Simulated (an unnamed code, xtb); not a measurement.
PBE-D3(BJ) against PBE0-D3(BJ) for C3H4O, multiplicity 1. Each level is taken at its own relaxed geometries (xtb for GFN2-xTB; the unnamed code for the rest; where no basis is named, def2-TZVP; correlated levels with the program's default frozen cores; DFT functionals carry a dispersion term only where D3 is named).

The structure compared is the lowest at PBE0-D3(BJ) among those that both levels reach and that pass the checks made (modes over 15 cm⁻¹, clear bonding, no singlet with degenerate open orbitals and, where defined, T1 under 0.022 for singlets or 0.03 for open shells and <S²> within 0.1 of the pure value). Its geometry at PBE-D3(BJ):

```xyz
8

C      0.4012     0.4915    -0.0584
C      1.5133    -0.1609     0.2078
O      2.5034    -0.7466     0.4459
C     -0.9654    -0.1512    -0.0665
H      0.5157     1.5539    -0.2810
H     -0.9044    -1.2195     0.1770
H     -1.4401    -0.0602    -1.0555
H     -1.6305     0.3226     0.6716
```
Charge 0, spin multiplicity 1.

```tsv
quantity	GFN2-xTB	PBE-D3(BJ)	PBE0-D3(BJ)	MP2
C[C@H]1[C]O1 (C1) above CC=C=O (Cs) (kcal/mol)	53.0	59.5	…	59.9
OC1=CC1 (Cs) above CC=C=O (Cs) (kcal/mol)	37.7	43.1	…	43.5
Cs saddle (mode on H atoms) above the Cs minimum (kcal/mol)	1.0	1.1	…	1.2
[CH][C@@H]1CO1 (C1) above CC=C=O (Cs) (kcal/mol)	-	98.3	…	-
C#CCO (Cs) above CC=C=O (Cs) (kcal/mol)	30.9	37.4	…	30.2
C#COC (Cs) above CC=C=O (Cs) (kcal/mol)	26.5	47.2	…	42.7
shortest C–C bond (Å)	1.292	1.317	…	1.317
longest C–C bond (Å)	1.505	1.510	…	1.507
mean C–H bond (Å)	1.086	1.098	1.090	1.089
mean O–C bond (Å)	1.166	1.175	1.160	1.170
highest mode (cm⁻¹)	3085	3115	3205	3235
harmonic zero-point energy (kcal/mol)	37.52	37.14	38.41	38.52
```

Problem. Estimate the withheld PBE0-D3(BJ) values from the levels shown.

Solution. 
- C[C@H]1[C]O1 (C1) above CC=C=O (Cs) (kcal/mol), PBE0-D3(BJ): 58.7
- OC1=CC1 (Cs) above CC=C=O (Cs) (kcal/mol), PBE0-D3(BJ): 41.8
- Cs saddle (mode on H atoms) above the Cs minimum (kcal/mol), PBE0-D3(BJ): 1.2
- [CH][C@@H]1CO1 (C1) above CC=C=O (Cs) (kcal/mol), PBE0-D3(BJ): 97.8
- C#CCO (Cs) above CC=C=O (Cs) (kcal/mol), PBE0-D3(BJ): 35.7
- C#COC (Cs) above CC=C=O (Cs) (kcal/mol), PBE0-D3(BJ): 46.3
- shortest C–C bond (Å), PBE0-D3(BJ): 1.308
- longest C–C bond (Å), PBE0-D3(BJ): 1.502

PBE-D3(BJ) − PBE0-D3(BJ): C[C@H]1[C]O1 (C1) above CC=C=O (Cs) (kcal/mol) +0.9; OC1=CC1 (Cs) above CC=C=O (Cs) (kcal/mol) +1.3; Cs saddle (mode on H atoms) above the Cs minimum (kcal/mol) -0.1; [CH][C@@H]1CO1 (C1) above CC=C=O (Cs) (kcal/mol) +0.5; C#CCO (Cs) above CC=C=O (Cs) (kcal/mol) +1.7; C#COC (Cs) above CC=C=O (Cs) (kcal/mol) +0.9; shortest C–C bond (Å) +0.009; longest C–C bond (Å) +0.008; mean C–H bond (Å) +0.007; mean O–C bond (Å) +0.015; highest mode (cm⁻¹) -90; harmonic zero-point energy (kcal/mol) -1.27.

A dash: that level gave no like point that passes the checks.

Energy differences are electronic, without zero-point terms. The ab initio and DFT runs are restricted. MP2 started from a stationary point reached with PBE0-D3(BJ)/def2-TZVP. Only some starts were tried; other isomers or loose complexes may lie lower. Modes are matched by rank, not by symmetry. 

PBE0-D3(BJ) is itself an approximate functional, so these are differences between two approximations. Differences are taken before rounding.
PBE-D3(BJ), PBE0-D3(BJ): The multiplicity was held at 1; other spin states were not compared, and one may lie lower.
Bonds are judged by distance (1.2 times the sum of covalent radii, 1.32 for bridging hydrogen, 1.5 where pieces are held stiffly; atoms across a flat four-ring of two O, N, S or halogen bridges, and doubly bridged s-block atoms, are not joined).
